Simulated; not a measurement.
All-electron atom: Cr in [Ar] 3d5 4s1 (the NIST ground configuration).

All-electron calculation, non-relativistic Kohn-Sham, PBE, spin-polarised, spherical densities, point nucleus; open shells are filled with parallel spins first. Program: a radial shooting solver on a logarithmic mesh with Libxc functionals.

Energy parts (eV):
total: -28414.970
kinetic: 28391.341
electron-nucleus: -67542.064
Hartree: 12056.416
exchange-correlation: -1320.663

Orbitals (lengths in bohr, moments of r in powers of bohr):
| orbital | occ. | eigenvalue (eV) | <r> |
|---|---|---|---|
| 1s up | 1 | -5832.626 | 0.06419 |
| 1s down | 1 | -5832.623 | 0.06419 |
| 2s up | 1 | -657.1404 | 0.2962 |
| 2s down | 1 | -655.5050 | 0.2957 |
| 2p up | 3 | -558.1114 | 0.2612 |
| 2p down | 3 | -556.8781 | 0.2607 |
| 3s up | 1 | -73.3151 | 0.9106 |
| 3s down | 1 | -68.9012 | 0.9118 |
| 3p up | 3 | -45.9178 | 0.9699 |
| 3p down | 3 | -41.5361 | 0.9729 |
| 3d up | 5 | -3.8138 | 1.462 |
| 4s up | 1 | -4.3634 | 3.366 |

The highest occupied level is 3d up at -3.814 eV. Summed over all electrons, <r^2> = 37.65 bohr^2, which gives a Langevin (diamagnetic) susceptibility term of -29.8 x 10^-6 cm^3/mol. Spin moment in Bohr magnetons: 6.

Cost: the calculation behind this took 0.2 s of wall time on one thread (processor not recorded).
